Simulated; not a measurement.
Reactions of CH₇BClNSi, SMILES `CB(N)[SiH2]Cl`.

Program: an electronic-structure code. Geometries: PBE0-D4/def2-TZVP. ΔE: electronic, gas phase. CCSD(T)/CBS adds triple-zeta CCSD(T) − MP2 to the extrapolated MP2 energy (def2 sets, frozen cores). This one scheme is used for every species, atoms too. No spin–orbit coupling; open shells (•) take unrestricted orbitals. Spin–orbit coupling would lower the free atoms: a little for B, C, Cl, Si. One conformer a species, not always the lowest.

Q: Order these by ΔE at CCSD(T)/CBS, lowest first. (Best estimate.)
A. `CB(N)[SiH2]Cl` → B• + C• + Cl• + 7 H• + N• + Si•
B. `CB(N)[SiH2]Cl` + H₂ → `CB[SiH2]Cl` + NH₃
C. `CB(N)[SiH2]Cl` → `CB(N)Cl` + `[SiH2]`
D. `CB(N)[SiH2]Cl` + `FC1BO1` → `NB[SiH2]Cl` + `CC1(F)BO1`
E. `CB(N)[SiH2]Cl` + CH₃SH → `CSB(C)N` + `[SiH3]Cl`
F. `CB(N)[SiH2]Cl` + `NBBF` → `NB(F)[SiH2]Cl` + `CBBN`
G. `CB(N)[SiH2]Cl` + PH₃ → `CB(N)P` + `[SiH3]Cl`

A: E (-0.80 eV), G (-0.25 eV), F (+0.06 eV), D (+0.20 eV), B (+1.30 eV), C (+2.32 eV), A (+44.60 eV).

Largest T1 diagnostic: 0.016, for `FC1BO1`.

Wall-clock times of runs on species here: PBE0-D4/def2-TZVP vibrational analysis (14 runs), 0.15 s to 3 min each. They ran on 2 to 4 threads of various AMD EPYC, Arm Neoverse and Intel Xeon processors (where recorded). Some shared hosts; development build.
